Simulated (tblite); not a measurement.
Input of a run (GFN2-xTB geometry optimisation, gas phase (tblite 0.8.0)), started from a force field or distance geometry:
```
{"job": {"kind": "relax", "xc": "GFN2-xTB", "basis": "xTB"}, "charge": 0, "multiplicity": 1}
C     -1.155200     2.057900    -0.026900
O      0.070200     1.433100    -0.060500
C      0.328800     0.070900    -0.018400
C     -0.559400    -0.953500     0.028300
C     -2.030400    -0.941000     0.093600
C      0.183500    -2.121400     0.040700
N      1.481300    -1.750800    -0.014500
N      1.567800    -0.445300    -0.045300
C      2.829900     0.281000    -0.111800
H     -1.013500     3.140000     0.269600
H     -1.817600     1.655800     0.772700
H     -1.683100     2.033300    -1.003900
H     -2.459500    -1.929100    -0.239700
H     -2.470000    -0.193200    -0.607900
H     -2.410100    -0.732800     1.132000
H     -0.190200    -3.138000     0.096500
H      2.793800     1.004000    -0.970700
H      2.818600     0.912200     0.800700
H      3.705300    -0.373900    -0.141900
```

Output (eV, eV/Å):
```
step      E/eV     max force
  0    -757.29453    2.527
  1    -757.61859    1.287
  2    -757.71245    0.682
  3    -757.75612    0.521
  4    -757.79850    0.467
  5    -757.82531    0.449
  6    -757.84787    0.401
  7    -757.86492    0.283
  8    -757.87820    0.291
  9    -757.88545    0.177
 10    -757.88908    0.153
 11    -757.89153    0.098
 12    -757.89335    0.101
 13    -757.89456    0.072
 14    -757.89546    0.069
 15    -757.89638    0.088
 16    -757.89744    0.092
 17    -757.89845    0.087
 18    -757.89930    0.088
 19    -757.90010    0.076
 20    -757.90097    0.088
 21    -757.90176    0.065
 22    -757.90231    0.061
 23    -757.90265    0.055
 24    -757.90292    0.047
 25    -757.90319    0.039
 26    -757.90343    0.032
 27    -757.90363    0.037
 28    -757.90384    0.036
 29    -757.90406    0.045
 30    -757.90432    0.043
 31    -757.90462    0.048
 32    -757.90498    0.055
 33    -757.90538    0.056
 34    -757.90575    0.042
 35    -757.90606    0.042
 36    -757.90633    0.036
 37    -757.90653    0.029
 38    -757.90667    0.028
 39    -757.90677    0.026
 40    -757.90687    0.029
 41    -757.90699    0.024
 42    -757.90712    0.025
 43    -757.90723    0.031
 44    -757.90734    0.033
 45    -757.90747    0.030
 46    -757.90766    0.037
 47    -757.90786    0.033
 48    -757.90806    0.030
 49    -757.90823    0.034
 50    -757.90841    0.031
 51    -757.90859    0.036
 52    -757.90874    0.029
 53    -757.90884    0.022
 54    -757.90890    0.016
 55    -757.90893    0.014
 56    -757.90896    0.012
 57    -757.90899    0.017
 58    -757.90904    0.024
 59    -757.90913    0.029
 60    -757.90924    0.029
 61    -757.90937    0.030
 62    -757.90950    0.027
 63    -757.90964    0.028
 64    -757.90976    0.028
 65    -757.90985    0.017
 66    -757.90989    0.009
```

Question: Summarise the run.

Answer: The energy falls by 59.4 kJ/mol over 66 L-BFGS steps, the largest force on an atom goes from 2.53 to 0.009 eV/Å, and the atoms move by 0.148 Å rms after alignment. The bond that changes most is C1–H10 (methoxy carbon to methyl hydrogen), which shortens by 0.042 Å. Bonds longer at the end by more than 0.005 Å: 6 of 19; shorter: 13. Among the angles that change most is C1–O2–C3, from 127.7° to 117.4°. Among the dihedrals that turn most is H10–C1–O2–C3, from 161° to 180°. The energy never rose by more than 1e-5 eV on the way. The first step brought 53 % of the lowering.

Question: What are the final bond lengths?

Answer: C1–O2 1.409 Å, O2–C3 1.360 Å, C3–C4 1.387 Å, C4–C5 1.495 Å, C4–C6 1.406 Å, C6–N7 1.316 Å, N7–N8 1.334 Å, N8–C9 1.434 Å, C3–N8 1.354 Å, C1–H10 1.089 Å, C1–H11 1.092 Å, C1–H12 1.093 Å, C5–H13 1.088 Å, C5–H14 1.089 Å, C5–H15 1.090 Å, C6–H16 1.072 Å, C9–H17 1.091 Å, C9–H18 1.091 Å, C9–H19 1.087 Å. Numbering counts from 1 in the input's order; the species is `COC1=C(C)C=NN1C`.

Its GFN2-xTB frequencies are all real (lowest 23 cm⁻¹). The numbers are those of one conformer.

These are computed values.

Wall time of the runs with 19 atoms in the input: GFN2-xTB geometry optimisation, 0.43 s; GFN2-xTB harmonic vibrations run, 0.66 s. They ran on one thread of Arm Neoverse V1. This isn't a like-for-like benchmark. The hosts were shared with other jobs, which can slow a run.
